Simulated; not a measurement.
NbCl2Me3 (C₃H₉Cl₂Nb). Charge 0, multiplicity 1. Geometry r2SCAN-D4/def2-SVP; atoms count from 1.

```xyz
15

Nb   -0.001    0.011    0.002
Cl   -0.257    2.266    0.549
Cl    0.253   -2.246   -0.545
C     1.658    0.494   -1.267
H     2.563    0.367   -0.642
H     1.615    1.536   -1.619
H     1.725   -0.190   -2.128
C    -1.988   -0.036   -0.801
H    -2.470   -1.012   -0.631
H    -1.878    0.119   -1.891
H    -2.617    0.769   -0.389
C     0.330   -0.456    2.068
H    -0.669   -0.671    2.494
H     0.770    0.395    2.611
H     0.965   -1.347    2.189
```

In the def2 sets Nb takes a core potential; there is no spin–orbit coupling.

Question: Estimate the Mulliken populations from the PBE0/def2-TZVP orbitals of the program.

Answer: 
| atom | charge (e) | d electrons |
| --- | --- | --- |
| Nb1 | 0.91 | 2.92 |
| Cl2 | -0.36 | – |
| Cl3 | -0.36 | – |
| C4 | -0.55 | – |
| H5 | 0.16 | – |
| H6 | 0.16 | – |
| H7 | 0.16 | – |
| C8 | -0.55 | – |
| H9 | 0.16 | – |
| H10 | 0.16 | – |
| H11 | 0.16 | – |
| C12 | -0.55 | – |
| H13 | 0.16 | – |
| H14 | 0.16 | – |
| H15 | 0.16 | – |
Mulliken values depend strongly on the basis.

Question: And the Mayer bond orders between heavy atoms (over 0.3)?

Answer: Nb1–Cl2 1.20 (2.33 Å); Nb1–Cl3 1.20 (2.34 Å); Nb1–C4 1.02 (2.14 Å); Nb1–C8 1.02 (2.14 Å); Nb1–C12 1.02 (2.14 Å).
